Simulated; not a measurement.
Species: the lanthanum ion La+. Configuration: [Xe] 5d2.

Calculated with a radial shooting solver on a logarithmic mesh with Libxc functionals: scalar-relativistic Kohn-Sham, exchange-only LDA, spin-polarised, spherical densities, finite nucleus; open shells are filled with parallel spins first (spin-orbit coupling, left out, can overturn this in heavy ions); Fermi nuclear charge, rms radius 4.855 fm.

Energy parts (eV):
total: -230775.22
kinetic: 244139.12
electron-nucleus: -558676.21
Hartree: 88961.64
exchange: -5199.77

Orbitals (lengths in bohr, moments of r in powers of bohr; r(max) is where P^2 peaks):
\begin{tabular}{lrrr}
orbital & occ. & eigenvalue (eV) & r(max) \\ \hline
1s up & 1 & -38708.93 & 0.01609 \\
1s down & 1 & -38708.94 & 0.01609 \\
2s up & 1 & -6164.684 & 0.09103 \\
2s down & 1 & -6164.638 & 0.09103 \\
2p up & 3 & -5528.558 & 0.07314 \\
2p down & 3 & -5528.523 & 0.07314 \\
3s up & 1 & -1319.653 & 0.2607 \\
3s down & 1 & -1319.626 & 0.2607 \\
3p up & 3 & -1116.452 & 0.2550 \\
3p down & 3 & -1116.423 & 0.2550 \\
3d up & 5 & -823.5388 & 0.2100 \\
3d down & 5 & -823.4992 & 0.2100 \\
4s up & 1 & -267.9597 & 0.6083 \\
4s down & 1 & -267.8857 & 0.6084 \\
4p up & 3 & -201.8272 & 0.6355 \\
4p down & 3 & -201.7557 & 0.6355 \\
4d up & 5 & -106.0931 & 0.6720 \\
4d down & 5 & -106.0106 & 0.6720 \\
4f up & 0 & -7.1860 & 0.7489 \\
4f down & 0 & -6.8129 & 0.7466 \\
5s up & 1 & -41.9492 & 1.409 \\
5s down & 1 & -41.2998 & 1.404 \\
5p up & 3 & -25.6349 & 1.594 \\
5p down & 3 & -24.7067 & 1.583 \\
5d up & 2 & -6.9591 & 2.307 \\
5d down & 0 & -5.3326 & 2.230 \\
6s up & 0 & -7.5576 & 3.680 \\
6s down & 0 & -5.7217 & 3.682 \\
6p up & 0 & -4.7305 & 4.600 \\
6p down & 0 & -3.2270 & 4.901 \\
6d up & 0 & -1.8066 & 8.131 \\
6d down & 0 & -1.3849 & 10.53 \\
\end{tabular}

The highest occupied level is 5d up at -6.959 eV. The configuration is held as typed, so some empty levels lie below it. The density falls to 0.001 e/bohr^3 at r = 4.47 bohr.

Run on one thread of a shared host, so times are rough (Arm Neoverse V2): 0.22 s of CPU time, 0.22 s wall, 13 iterations on 2360 mesh points.
